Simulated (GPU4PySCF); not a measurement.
C10H12W, neutral, multiplicity 1. Atoms are numbered in the order given.

```xyz
23

W      0.0000     0.0000    -0.2149
C      1.8006     1.1648     0.6217
C      2.2284     0.7051    -0.6549
C      2.2284    -0.7051    -0.6549
C      1.8006    -1.1648     0.6217
C      1.5468     0.0000     1.4215
H      1.7522     2.1909     0.9414
H      2.4755     1.3302    -1.4950
H      2.4755    -1.3302    -1.4950
H      1.7522    -2.1909     0.9414
H      1.2712     0.0000     2.4617
C     -1.8006    -1.1648     0.6217
C     -2.2284    -0.7051    -0.6549
C     -2.2284     0.7051    -0.6549
C     -1.8006     1.1648     0.6217
C     -1.5468     0.0000     1.4215
H     -1.7522    -2.1909     0.9414
H     -2.4755    -1.3302    -1.4950
H     -2.4755     1.3302    -1.4950
H     -1.7522     2.1909     0.9414
H     -1.2712     0.0000     2.4617
H      0.0000    -1.0805    -1.5348
H      0.0000     1.0805    -1.5348
```
Charge 0, spin multiplicity 1.

Geometry: B3LYP-D3(BJ)/def2-TZVP. The spin state was assumed, not searched. The isomer is the one that the SMILES or the coordinates give; other isomers of the formula were not compared. The def2 effective core potentials stand for the cores of W; spin–orbit coupling is left out.

Calculation: PBE/def2-TZVPD in GPU4PySCF.

Gas-phase values at a fixed geometry.

| Property | Value |
|---|---|
| total energy | -455.07499 hartree |
| point group | C2v |
| highest occupied level | -3.79 eV |
| lowest empty level | -0.76 eV |
| orbital gap | 3.03 eV |
| dipole moment | 1.41 D |
| quadrupole, principal values (traceless, Buckingham form, about the centre of nuclear charge) | -4.11, 0.93, 3.19 D·Å |
| mean static polarisability | 145.1 bohr³ (21.50 Å³) |
| polarisability, principal values | 129.5, 130.1, 175.8 bohr³ |
